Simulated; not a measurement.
Input (B3LYP-D3(BJ)/def2-TZVP):

Input:
```yaml
crystal:
  periodic: [false, false, false]
  atoms:
    - {symbol: N, position_ang: [-0.00000000, -0.00000000, -0.67553031]}
    - {symbol: O, position_ang: [0.00000000, 0.00000000, 0.59108902]}
basis:
  gaussian:
    orbitals: def2-TZVP
hamiltonian:
  xc: b3lyp
  dispersion: d3bj
total_charge: -1
magnetization: {spin_polarized: true, initial_magnetization: 2}
phonons: {temperatures: {t_min: 298.15, t_max: 298.15, t_step: 100}}
```

Output:

```
Functional definition: B3LYP
integrals: 0.01 GiB planned
306 factors; their error is unknown
mean field: 0.13 GiB planned
mean field evaluation 1: about -3533.1339 eV, gradient 2.7e1 eV
mean field evaluation 2: about -3525.9694 eV, gradient 5.7e1 eV
mean field evaluation 4: about -3536.0012 eV, gradient 3.6e0 eV
mean field evaluation 8: about -3536.0594 eV, gradient 1.6e-1 eV
mean field evaluation 16: about -3536.0594 eV, gradient 8.8e-6 eV
mean field -3536.05943771 eV, -129.9477875088 hartree, gradient 8.8e-6 eV, S^2 2.009810; 0 other end points of the search recorded, 0 dependent functions left out
the calculation of the forces begins
reference -3536.05956485 eV, -129.9477921810 hartree; 9, 7 occupied and 53, 55 virtual orbitals, 306 factors
these checks for a lower state are left out or cut short: stability, starts, cluster_reference, orbital_swaps, neighbouring_geometries, increment
integrals: 0.01 GiB planned
306 factors; their error is unknown
mean field: 0.13 GiB planned
mean field -3536.05943771 eV, -129.9477875087 hartree, gradient 1.7e-6 eV, S^2 2.009810; 0 other end points of the search recorded, 0 dependent functions left out
the calculation of the forces begins
reference -3536.05956485 eV, -129.9477921809 hartree; 9, 7 occupied and 53, 55 virtual orbitals, 306 factors
these checks for a lower state are left out or cut short: stability, starts, cluster_reference, orbital_swaps, neighbouring_geometries, increment
integrals: 0.01 GiB planned
306 factors; their error is unknown
mean field: 0.13 GiB planned
mean field evaluation 32: about -3536.0594 eV, gradient 1.7e-6 eV
mean field -3536.05943771 eV, -129.9477875087 hartree, gradient 1.7e-6 eV, S^2 2.009810; 0 other end points of the search recorded, 0 dependent functions left out
the calculation of the forces begins
reference -3536.05956485 eV, -129.9477921809 hartree; 9, 7 occupied and 53, 55 virtual orbitals, 306 factors
these checks for a lower state are left out or cut short: stability, starts, cluster_reference, orbital_swaps, neighbouring_geometries, increment
integrals: 0.01 GiB planned
306 factors; their error is unknown
mean field: 0.13 GiB planned
mean field -3536.05943771 eV, -129.9477875087 hartree, gradient 1.7e-6 eV, S^2 2.009810; 0 other end points of the search recorded, 0 dependent functions left out
the calculation of the forces begins
reference -3536.05956485 eV, -129.9477921809 hartree; 9, 7 occupied and 53, 55 virtual orbitals, 306 factors
these checks for a lower state are left out or cut short: stability, starts, cluster_reference, orbital_swaps, neighbouring_geometries, increment
integrals: 0.01 GiB planned
306 factors; their error is unknown
mean field: 0.13 GiB planned
mean field -3536.05943771 eV, -129.9477875087 hartree, gradient 1.7e-6 eV, S^2 2.009810; 0 other end points of the search recorded, 0 dependent functions left out
the calculation of the forces begins
reference -3536.05956485 eV, -129.9477921809 hartree; 9, 7 occupied and 53, 55 virtual orbitals, 306 factors
these checks for a lower state are left out or cut short: stability, starts, cluster_reference, orbital_swaps, neighbouring_geometries, increment
integrals: 0.01 GiB planned
306 factors; their error is unknown
mean field: 0.13 GiB planned
mean field -3536.05926179 eV, -129.9477810439 hartree, gradient 1.7e-6 eV, S^2 2.009770; 0 other end points of the search recorded, 0 dependent functions left out
the calculation of the forces begins
reference -3536.05938898 eV, -129.9477857178 hartree; 9, 7 occupied and 53, 55 virtual orbitals, 306 factors
these checks for a lower state are left out or cut short: stability, starts, cluster_reference, orbital_swaps, neighbouring_geometries, increment
integrals: 0.01 GiB planned
306 factors; their error is unknown
mean field: 0.13 GiB planned
mean field evaluation 64: about -3536.0593 eV, gradient 1.7e-6 eV
mean field -3536.05925963 eV, -129.9477809645 hartree, gradient 1.7e-6 eV, S^2 2.009849; 0 other end points of the search recorded, 0 dependent functions left out
the calculation of the forces begins
reference -3536.05938673 eV, -129.9477856351 hartree; 9, 7 occupied and 53, 55 virtual orbitals, 306 factors
these checks for a lower state are left out or cut short: stability, starts, cluster_reference, orbital_swaps, neighbouring_geometries, increment
integrals: 0.01 GiB planned
306 factors; their error is unknown
mean field: 0.13 GiB planned
mean field -3536.05943771 eV, -129.9477875087 hartree, gradient 1.7e-6 eV, S^2 2.009810; 0 other end points of the search recorded, 0 dependent functions left out
the calculation of the forces begins
reference -3536.05956485 eV, -129.9477921809 hartree; 9, 7 occupied and 53, 55 virtual orbitals, 306 factors
these checks for a lower state are left out or cut short: stability, starts, cluster_reference, orbital_swaps, neighbouring_geometries, increment
integrals: 0.01 GiB planned
306 factors; their error is unknown
mean field: 0.13 GiB planned
mean field -3536.05943771 eV, -129.9477875087 hartree, gradient 1.7e-6 eV, S^2 2.009810; 0 other end points of the search recorded, 0 dependent functions left out
the calculation of the forces begins
reference -3536.05956485 eV, -129.9477921809 hartree; 9, 7 occupied and 53, 55 virtual orbitals, 306 factors
these checks for a lower state are left out or cut short: stability, starts, cluster_reference, orbital_swaps, neighbouring_geometries, increment
integrals: 0.01 GiB planned
306 factors; their error is unknown
mean field: 0.13 GiB planned
mean field -3536.05943771 eV, -129.9477875087 hartree, gradient 1.7e-6 eV, S^2 2.009810; 0 other end points of the search recorded, 0 dependent functions left out
the calculation of the forces begins
reference -3536.05956485 eV, -129.9477921809 hartree; 9, 7 occupied and 53, 55 virtual orbitals, 306 factors
these checks for a lower state are left out or cut short: stability, starts, cluster_reference, orbital_swaps, neighbouring_geometries, increment
integrals: 0.01 GiB planned
306 factors; their error is unknown
mean field: 0.13 GiB planned
mean field evaluation 96: about -3536.0594 eV, gradient 1.7e-6 eV
mean field -3536.05943771 eV, -129.9477875087 hartree, gradient 1.7e-6 eV, S^2 2.009810; 0 other end points of the search recorded, 0 dependent functions left out
the calculation of the forces begins
reference -3536.05956485 eV, -129.9477921809 hartree; 9, 7 occupied and 53, 55 virtual orbitals, 306 factors
these checks for a lower state are left out or cut short: stability, starts, cluster_reference, orbital_swaps, neighbouring_geometries, increment
integrals: 0.01 GiB planned
306 factors; their error is unknown
mean field: 0.13 GiB planned
mean field -3536.05925963 eV, -129.9477809645 hartree, gradient 1.7e-6 eV, S^2 2.009849; 0 other end points of the search recorded, 0 dependent functions left out
the calculation of the forces begins
reference -3536.05938673 eV, -129.9477856351 hartree; 9, 7 occupied and 53, 55 virtual orbitals, 306 factors
these checks for a lower state are left out or cut short: stability, starts, cluster_reference, orbital_swaps, neighbouring_geometries, increment
integrals: 0.01 GiB planned
306 factors; their error is unknown
mean field: 0.13 GiB planned
mean field -3536.05926179 eV, -129.9477810439 hartree, gradient 1.7e-6 eV, S^2 2.009770; 0 other end points of the search recorded, 0 dependent functions left out
the calculation of the forces begins
reference -3536.05938898 eV, -129.9477857178 hartree; 9, 7 occupied and 53, 55 virtual orbitals, 306 factors
Total energy: -3536.07533643 eV, -129.9483717758 hartree
Atom 0 at    -0.000000    -0.000000    -0.675530 Å, force     0.000000     0.000000     0.000951 eV/Å
Atom 1 at     0.000000     0.000000     0.591089 Å, force    -0.000000    -0.000000    -0.000951 eV/Å
Dipole moment:     0.000000    -0.000000     0.164368 e Å
Vibrations: 1436.09 cm⁻¹, zero-point energy 0.089026 eV
```
